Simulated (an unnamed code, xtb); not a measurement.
## Relative energy of two structures of CH2ClSi2

We compare a, a doublet given by its coordinates, with b, `[Si]=C[SiH]Cl`, a doublet. Both are isolated molecules in the gas phase, relaxed with B3LYP-D3(BJ)/def2-SVP; the shapes shown needn't be the lowest conformers.

a (Å):

```tsv
atom	x (Å)	y (Å)	z (Å)
C	0.0653	1.4764	-0.9108
Cl	-2.1579	0.9625	1.5595
Si	-0.2367	1.4565	0.8844
Si	1.2423	0.2276	-1.1966
H	0.7691	0.5395	1.5253
H	-0.5348	2.1161	-1.5662
```

Close contacts (Å): C1–Si3 1.82, C1–Si4 1.74, Cl2–Si3 2.10, Si3–Si4 2.83, C1–H6 1.09, Si3–H5 1.50.

b (Å):

```xyz
6

C     0.7386    0.1125   -0.6206
Cl   -0.7550   -0.2329    1.9798
Si   -0.7583   -0.7851   -0.1373
Si    1.3977    1.0013    0.7412
H    -0.7273   -2.2891   -0.1460
H     1.1353    0.1098   -1.6429
```

Question: Estimate which is lower in electronic energy at CCSD(T)/def2-SVP, and by roughly how much.

Answer: Too close to call at this level: CCSD(T)/def2-SVP gives E(b) − E(a) = +5.79 kJ/mol.

The same difference at several levels:

```csv
level,geometry,E(b) − E(a) (kJ/mol),departure from the last row (kJ/mol),"job, with rough time for the two"
B3LYP-D3(BJ)/def2-SVP,B3LYP-D3(BJ)/def2-SVP,+1.17,−4.62,"optimisation, 2.5 min"
HF/def2-SVP,B3LYP-D3(BJ)/def2-SVP,−2.47,−8.26,part of the CCSD(T) run
MP2/def2-SVP,B3LYP-D3(BJ)/def2-SVP,−0.20,−5.99,part of the CCSD(T) run
CCSD(T)/def2-SVP,B3LYP-D3(BJ)/def2-SVP,+5.79,,"single point, 24 s"
```

HF/def2-SVP puts the two in the other order. B3LYP-D3(BJ)/def2-SVP, MP2/def2-SVP find them nearly level. The largest departure from CCSD(T)/def2-SVP is that of HF/def2-SVP, 8.26 kJ/mol. Levels run at GFN2-xTB geometries aren't shown. MP2 in a larger basis moves the difference by −1.2 kJ/mol, a step that isn't added because spin contamination makes open-shell MP2 unreliable in this search.

With harmonic frequencies from B3LYP-D3(BJ)/def2-SVP (ideal gas, rigid rotor, one conformer each, 600 K, 1 atm): on the last row, ΔE + ΔZPE = +6.06, ΔH = +5.63, ΔG = +7.40 kJ/mol.

Open shells are spin-unrestricted, with notable spin contamination under HF/def2-SVP, MP2/def2-SVP, CCSD(T)/def2-SVP. The correlated steps freeze 16 core orbitals. Run with the unnamed code; the last row on 1 thread of Arm Neoverse V1 on a shared host.
